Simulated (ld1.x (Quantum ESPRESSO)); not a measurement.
## Scattering properties, PAW potential for californium (Cf)

- Element: californium
- Generator: ld1.x (Quantum ESPRESSO) 7.5
- Type: PAW
- Functional: PW91
- Relativity: fully relativistic
- Frozen core: [Rn]
- Valence charge: 12
- Reference configuration: 5f10 6d0 7s1 7p0 (charge +1)
- Partial waves: 7s (bound): rcut 3.10, rcutus 3.35 bohr; 7s channel at 0.7 Ry: rcut 3.10, rcutus 3.35 bohr; 7p (bound, empty): rcut 3.10, rcutus 4.20 bohr; 7p channel at 0.4 Ry: rcut 3.10, rcutus 4.20 bohr; 6d (bound, empty): rcut 1.90, rcutus 2.50 bohr; 6d channel at 1.25 Ry: rcut 1.90, rcutus 2.50 bohr; 5f (bound): rcut 1.40, rcutus 1.65 bohr; 5f channel at 0.05 Ry: rcut 1.40, rcutus 1.65 bohr
- Local potential: all-electron potential smoothed inside 2.90 bohr (lloc = -2)
- Core correction: Bessel-smoothed model core inside 1.65 bohr
- Augmentation charge: BESSEL, radius 1.50 bohr

Open shells are filled in proportion to 2j + 1 (rel_dist='average').

The phase is arctan(r·u′/u) with u = r·R(r), unwrapped; energies in Ry, scanned from -3 to 5 Ry. A pole is an energy at which the radial function vanishes at the test radius. The pseudo phase is shifted by a multiple of π to meet the all-electron one at the reference energy, and phase errors are pseudo minus all-electron; the curves can meet again beyond the range given. Levels narrower than the energy grid can be missing from the lists of poles.

| channel | radius (bohr) | reference energy (Ry) | poles, all-electron | poles, pseudo | unbroken range about the reference energy with phases within 0.05 rad | phase error 1 Ry above the reference energy (rad) |
| --- | --- | --- | --- | --- | --- | --- |
| s | 4.58 | -0.69 | -0.38, 2.30 | -0.38, 2.26, 2.95 | below 2.8 | -0.000 |
| p1/2 | 4.58 | -0.44 | 0.12, 2.95 | 0.12, 2.13, 3.90 | below 1.1 | -0.000 |
| d3/2 | 4.58 | -0.51 | -0.38, 1.60, 4.93 | -0.38, 1.60, 4.93 | the whole range | +0.000 |
| d5/2 | 4.58 | -0.46 | -0.31, 1.70 | -0.31, 1.70 | the whole range | +0.000 |
| f7/2 | 4.58 | -0.73 | 1.12, 3.67 | 1.13, 3.76 | below 2.1 | +0.000 |

The ghost test of this file was not conclusive.

Phases in the p1/2 channel:

| E (Ry) | all-electron | pseudo |
| --- | --- | --- |
| -3.00 | 1.471 | 1.429 |
| -2.76 | 1.423 | 1.422 |
| -2.52 | 1.413 | 1.412 |
| -2.28 | 1.402 | 1.401 |
| -2.04 | 1.387 | 1.387 |
| -1.80 | 1.369 | 1.369 |
| -1.56 | 1.344 | 1.343 |
| -1.32 | 1.306 | 1.306 |
| -1.08 | 1.242 | 1.242 |
| -0.84 | 1.101 | 1.101 |
| -0.60 | 0.567 | 0.567 |
| -0.36 | -1.012 | -1.012 |
| -0.12 | -1.435 | -1.436 |
| 0.12 | -1.570 | -1.571 |
| 0.36 | -1.651 | -1.651 |
| 0.60 | -1.726 | -1.726 |
| 0.84 | -1.827 | -1.829 |
| 1.08 | -2.036 | -2.060 |
| 1.32 | -2.827 | -3.111 |
| 1.56 | -4.107 | -4.294 |
| 1.80 | -4.439 | -4.552 |
| 2.04 | -4.557 | -4.673 |
| 2.28 | -4.620 | -4.793 |
| 2.52 | -4.661 | -5.269 |
| 2.76 | -4.691 | -7.506 |
| 3.00 | -4.717 | -7.709 |
| 3.24 | -4.741 | -7.774 |
| 3.48 | -4.765 | -7.811 |
| 3.72 | -4.792 | -7.837 |
| 3.96 | -4.827 | -7.860 |
| 4.20 | -4.879 | -7.881 |
| 4.44 | -4.973 | -7.903 |
| 4.68 | -5.226 | -7.928 |
| 4.92 | -6.423 | -7.963 |

Run time: the calculation behind this took 3.5 s (wall time) on one thread (processor not recorded).
